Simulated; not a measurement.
Pt I, 78 electrons, occupied as [Xe] 4f14 5d9 6s1.

Method: scalar-relativistic Kohn-Sham, exchange-only B88, spin-unpolarised, spherical densities, point nucleus; computed with a radial shooting solver on a logarithmic mesh with Libxc functionals.

Energy parts (hartree):
part                   energy
total             -18410.2851
kinetic            20543.0478
electron-nucleus  -45762.2484
Hartree             7159.7878
exchange            -350.8723

Orbitals (lengths in bohr, moments of r in powers of bohr; r(max) is where P^2 peaks):
orbital  occ.  eigenvalue (hartree)       <r^4>   r(max)      <r^2>
1s          2             -2882.842   4.512e-07  0.01061  0.0004058
2s          2             -506.4078  0.00006650  0.06121   0.006199
2p          6             -438.8231  0.00005363  0.05058   0.005201
3s          2             -118.9166    0.002413   0.1726    0.04003
3p          6             -99.24045    0.002641   0.1717    0.04106
3d         10             -77.91924    0.002031   0.1398    0.03401
4s          2             -25.51668     0.05461   0.3897     0.1944
4p          6             -19.06548     0.07303   0.4100     0.2220
4d         10             -11.23672      0.1023   0.4181     0.2535
4f         14              -2.53827      0.2223   0.3849     0.3249
5s          2              -3.70916       1.512   0.8684      1.017
5p          6              -2.02413       2.925   0.9774      1.382
5d          9              -0.19235       28.89    1.264      3.605
6s          1              -0.18314       185.8    2.397      10.33

The highest occupied level is 6s at -4.984 eV. For comparison, the ionisation energy in NIST's Atomic Spectra Database is 8.959 eV (measured). In exact Kohn-Sham theory the highest level is minus the ionisation energy, but local and semilocal functionals leave it too shallow, through self-interaction and a potential that decays too fast; potentials with the right tail come closer. The density falls to 0.001 e/bohr^3 at r = 4.40 bohr.

Beside tabulated values, note that spin-unpolarised runs miss the spin-polarisation part of the exchange energy of open shells.

The calculation behind this took 0.12 s of wall time on one thread (processor not recorded).
